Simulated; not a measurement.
Species: Rg I. Configuration: [Rn] 5f14 6d10 7s1 (a chosen configuration; the ground configuration is not known).

Method: scalar-relativistic Kohn-Sham, SCAN, spin-polarised, spherical densities, finite nucleus; open shells are filled with parallel spins first (spin-orbit coupling, left out, can overturn this in heavy ions); meta-GGA in the generalised Kohn-Sham scheme; Fermi nuclear charge, rms radius 6.05 fm (estimated from 0.836 A^(1/3) + 0.57 fm); computed with a radial shooting solver on a logarithmic mesh with Libxc functionals.

Energy parts (eV):
part                       energy
total                 -1245956.02
kinetic                1635973.27
electron-nucleus      -3309217.09
Hartree                 445571.27
exchange-correlation    -18283.47

Orbitals (lengths in bohr, moments of r in powers of bohr):
| orbital | occ. | eigenvalue (eV) | <r^2> |
|---|---|---|---|
| 1s up | 1 | -187659.6 | 0.0001452 |
| 1s down | 1 | -187659.6 | 0.0001452 |
| 2s up | 1 | -38070.35 | 0.002112 |
| 2s down | 1 | -38070.34 | 0.002112 |
| 2p up | 3 | -28787.32 | 0.002180 |
| 2p down | 3 | -28787.31 | 0.002180 |
| 3s up | 1 | -10189.43 | 0.01373 |
| 3s down | 1 | -10189.43 | 0.01373 |
| 3p up | 3 | -7704.225 | 0.01638 |
| 3p down | 3 | -7704.223 | 0.01638 |
| 3d up | 5 | -6160.825 | 0.01401 |
| 3d down | 5 | -6160.819 | 0.01401 |
| 4s up | 1 | -2898.152 | 0.06140 |
| 4s down | 1 | -2898.149 | 0.06140 |
| 4p up | 3 | -2092.711 | 0.07728 |
| 4p down | 3 | -2092.705 | 0.07728 |
| 4d up | 5 | -1502.721 | 0.08351 |
| 4d down | 5 | -1502.710 | 0.08351 |
| 4f up | 7 | -952.0039 | 0.07584 |
| 4f down | 7 | -951.9900 | 0.07584 |
| 5s down | 1 | -739.3934 | 0.2388 |
| 5s up | 1 | -739.3486 | 0.2388 |
| 5p down | 3 | -473.6296 | 0.3180 |
| 5p up | 3 | -473.5842 | 0.3180 |
| 5d down | 5 | -259.4187 | 0.4095 |
| 5d up | 5 | -259.4047 | 0.4094 |
| 6s down | 1 | -125.1637 | 1.018 |
| 6s up | 1 | -124.9107 | 1.015 |
| 5f up | 7 | -63.4973 | 0.6202 |
| 5f down | 7 | -63.4612 | 0.6204 |
| 6p down | 3 | -56.3894 | 1.624 |
| 6p up | 3 | -56.0068 | 1.621 |
| 7s up | 1 | -8.7609 | 7.608 |
| 6d up | 5 | -6.6160 | 4.146 |
| 6d down | 5 | -6.4848 | 3.987 |

The highest occupied level is 6d down at -6.485 eV. Spin moment in Bohr magnetons: 1. Summed over all electrons, <r^2> = 77.97 bohr^2, which gives a Langevin (diamagnetic) susceptibility term of -61.8 x 10^-6 cm^3/mol. The electron density at the nucleus is 3.695e+07 e/bohr^3 (large components only). The spin density at the nucleus is 1439 e/bohr^3 (1s 5, 2s 2, 3s 3, 4s 1, 5s 7, 6s 50, 7s 1371).

Empty levels of this run are not shown, since the potential may be unsettled where no density lies.

Run time: the run behind this needed 0.4 s of wall time on one thread (processor not recorded).
